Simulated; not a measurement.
Reactions of CH6N2OSSi, SMILES `N=C[Si](N)(O)S`.

Isolated molecules relaxed with PBE0-D4/def2-TZVP; ΔE leaves out vibrations. CCSD(T)/CBS is the MP2 limit (def2-TZVPP, def2-QZVPP) plus CCSD(T) − MP2 in def2-TZVPP, frozen cores. This one scheme is used for every species, atoms too. Functionals use def2-TZVPP. No spin–orbit coupling; open shells (•) take unrestricted orbitals. Spin–orbit coupling would lower the free atoms: a little for C, O, S, Si. For Se outer-core shells are correlated without core-valence functions, so the limit isn't a true one: a few kJ/mol of doubt a bond, and 10 to 20 or more in all where bonds break to atoms. Scalar relativity is left out up to krypton. One conformer a species, not always the lowest.

```json
{"reaction": "`N=C[Si](N)(O)S` + H₂ → `N[SiH](O)S` + `C=N`", "ωB97M-V (kJ/mol)": "-9"}
{"reaction": "`N=C[Si](N)(O)S` → `N=CO` + `N[Si]S`", "ωB97M-V (kJ/mol)": "225"}
{"reaction": "`N=C[Si](N)(O)S` → `N=CS` + `N[Si]O`", "ωB97M-V (kJ/mol)": "220"}
{"reaction": "`N=C[Si](N)(O)S` + `C#CO` → `C#COC=N` + `N[SiH](O)S`", "ωB97M-V (kJ/mol)": "26"}
{"reaction": "`N=C[Si](N)(O)S` + `OCS` → `N=CSCO` + `N[SiH](O)S`", "ωB97M-V (kJ/mol)": "6"}
{"reaction": "`N=C[Si](N)(O)S` → C• + 6 H• + 2 N• + O• + S• + Si•", "ωB97M-V (kJ/mol)": "4529"}
{"reaction": "`N=C[Si](N)(O)S` + H₂Se → `N[Si](O)(S)[SeH]` + `C=N`", "ωB97M-V (kJ/mol)": "-59"}
```

Problem. Give the CCSD(T)/CBS values in the same order. (An estimate is asked.)

Solution. The program gave: -10, 239, 230, 27, 5, 4505, -63 kJ/mol.

Largest T1 diagnostic: 0.015, for `C#COC=N`.

Wall times of runs on species here (2 to 12 atoms): PBE0-D4/def2-TZVPP single point (14 runs), 0.05 to 4.2 s each on 2 to 4 threads, plus one NVIDIA H100 GPU for one of the runs; PBE0-D4/def2-TZVP vibrational analysis (12 runs), 0.15 s to 2.4 min each on 2 to 4 threads. They ran on various AMD EPYC, Arm Neoverse and Intel Xeon processors (where recorded). Some hosts and some GPUs were shared, and the program was a development build.
